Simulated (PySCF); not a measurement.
Mg(Me) (CH₃Mg), SMILES [CH3][Mg+], charge +1. Atoms are numbered in the order given.

```xyz
5

Mg     0.0000     0.0000    -0.9302
C      0.0000     0.0000     1.1336
H     -0.9019     0.5207     1.4539
H      0.9019     0.5207     1.4539
H      0.0000    -1.0415     1.4539
```
Charge +1, spin multiplicity 1.

Coordinates come from a PBE0-D3(BJ)/def2-TZVP optimisation. The multiplicity is an assumed one; other spin states were not compared. The isomer is the one that the SMILES or the coordinates give; other isomers of the formula were not compared.

Method: PySCF with PBE/def2-TZVPD.

Mulliken values depend strongly on the basis, most of all with diffuse functions as here. ESP charges are fitted to the potential on shells at 1.4 to 2.0 van der Waals radii. Atomic charges (e):

```csv
atom,ESP fit,meta-Löwdin,Mulliken,IAO
Mg1,1.28,1.21,0.88,1.27
C2,-1.65,-0.70,-0.95,-0.84
H3,0.46,0.16,0.36,0.19
H4,0.46,0.16,0.36,0.19
H5,0.45,0.16,0.36,0.19
```
